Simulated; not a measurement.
Bk78+, configuration [Ar] 3d1. All-electron calculation, scalar-relativistic Kohn-Sham, PBEsol, spin-unpolarised, spherical densities, point nucleus. Program: a radial shooting solver on a logarithmic mesh with Libxc functionals.

Normalised radial functions P(r) = r R(r), r in bohr:

```
   r/bohr * 2p, o 3s, + 3p (the largest magnitude, 4.34, reaches the edge; | marks zero, & curves that meet)
 0.001097                             &    o
 0.001511                             +*    o
 0.002081                             |&    o
 0.002865                             |+*    o
 0.003946                             |+ *    o
 0.005434                             | + *   o
 0.007483                             |   + *o
  0.01031                             |   o+    *
  0.01419                             o       +     *
  0.01954                        o    |         +         *
  0.02713                   o         |           +            *
  0.03736                 o           |         +                *
  0.05145                       o     |   +                    *
  0.07085                       +     |    o            *
  0.09758             +               |        *       o
   0.1344          +                  |  *               o
   0.1851                +            |*          o
   0.2548                        +    *   o
   0.3509                            +*o
```

2p: eigenvalue -27273 eV, 0 radial nodes, <r> = 0.0496 bohr, 90 % of the charge inside 0.0810 bohr. 3s: eigenvalue -12448.8 eV, 2 radial nodes at r = 0.0142, 0.0620 bohr, <r> = 0.130 bohr, 90 % of the charge inside 0.190 bohr. 3p: eigenvalue -11111.2 eV, 1 radial node at r = 0.0594 bohr, <r> = 0.133 bohr, 90 % of the charge inside 0.197 bohr.

The run behind this took 0.09 s of wall time on one thread (processor not recorded).
